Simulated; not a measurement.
All-electron atom: Cm in [Rn] 5f7 6d2 7s1 (not the ground configuration). Method: scalar-relativistic Kohn-Sham, PBE, spin-polarised, spherical densities, finite nucleus; open shells are filled with parallel spins first (spin-orbit coupling, left out, can overturn this in heavy ions); Fermi nuclear charge, rms radius 5.8153 fm; computed with a radial shooting solver on a logarithmic mesh with Libxc functionals.

Local quantities along the radius. ELF = 1/(1 + alpha^2) is the electron localisation function; alpha = (tau - tau_W)/tau_unif compares the Pauli kinetic energy density with that of the uniform gas (summed over spins). tau is taken from the large components.

```
   r/bohr * ELF (the largest magnitude, 1, reaches the edge; | marks zero)
0.0008483 |                                                      *
 0.001168 |                                                      *
 0.001609 |                                                      *
 0.002216 |                                                      *
 0.003051 |                                                      *
 0.004202 |                                                      *
 0.005787 |                                                     *
 0.007969 |                                                  *
  0.01097 |                                      *
  0.01511 |                     *
  0.02081 |                   *
  0.02866 |                                 *
  0.03947 |                                        *
  0.05436 |                            *
  0.07485 |                   *
   0.1023 |                                  *
   0.1408 |                                 *
   0.1939 |                *
   0.2671 |                                    *
   0.3678 |                                *
   0.5065 |                *
   0.6975 |                                  *
   0.9606 |                         *
    1.323 |                          *
    1.822 |                             *
    2.509 |                 *
    3.455 |                 *
    4.758 |                 *
    6.552 |     *
    9.023 *
    12.43 *
```

On this mesh the ELF has minima near r = 0.018, 0.075, 0.19, 0.51, 1.1, 2.9 bohr, which separate the shells, and maxima near 0.039 (0.74), 0.12 (0.70), 0.31 (0.71), 0.70 (0.64), 1.6 (0.56), 4.1 (0.36).

Self-consistent cycle (total energy in hartree, residual of the potential): 1: -31198.49750, 1e+01; 2: -31200.69126, 6e+00; 3: -31199.85020, 1e+00; 4: -31199.46009, 3e-01; 5: -31199.46478, 5e-02; 6: -31199.47258, 8e-03; 7: -31199.47332, 1e-03; 8: -31199.47336, 1e-03; 9: -31199.47336, 8e-05; 10: -31199.47336, 4e-06; 11: -31199.47336, 2e-06; 12: -31199.47336, 3e-07; 13: -31199.47336, 2e-07; 14: -31199.47336, 8e-09.

Time and hardware: the calculation behind this took 0.37 s (wall time) on one thread (processor not recorded).
